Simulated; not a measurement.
Reactions of `OCC#CS`.

Isolated molecules relaxed with PBE0-D4/def2-TZVP; ΔE leaves out vibrations. CCSD(T)/CBS is the MP2 limit (def2-TZVPP, def2-QZVPP) plus CCSD(T) − MP2 in def2-TZVPP, frozen cores. This one scheme is used for every species. Functionals use def2-TZVPP. Each species was taken in one conformer, which may not be the lowest.

```csv
reaction,B2PLYP (eV)
`OCC#CS` + NH₃ → `NC#CCO` + H₂S,0.18
`OCC#CS` + H₂ → `C#CS` + CH₃OH,-0.38
`OCC#CS` + `NCS` → `NCSCO` + `C#CS`,0.02
`OCC#CS` + `O[SiH3]` → `OCO[SiH3]` + `C#CS`,0.38
```

Q: Give the CCSD(T)/CBS values in the same order. (An estimate is asked.)

A: the program gave: 0.22, -0.38, -0.02, 0.37 eV.

Largest T1 diagnostic: 0.013, for `C#CS`.

Wall-clock times of runs on species here: PBE0-D4/def2-TZVP vibrational analysis (10 runs), 0.15 s to 2.9 min each. They ran on 2 threads of various AMD EPYC and Arm Neoverse processors (where recorded). Some shared hosts; development build.
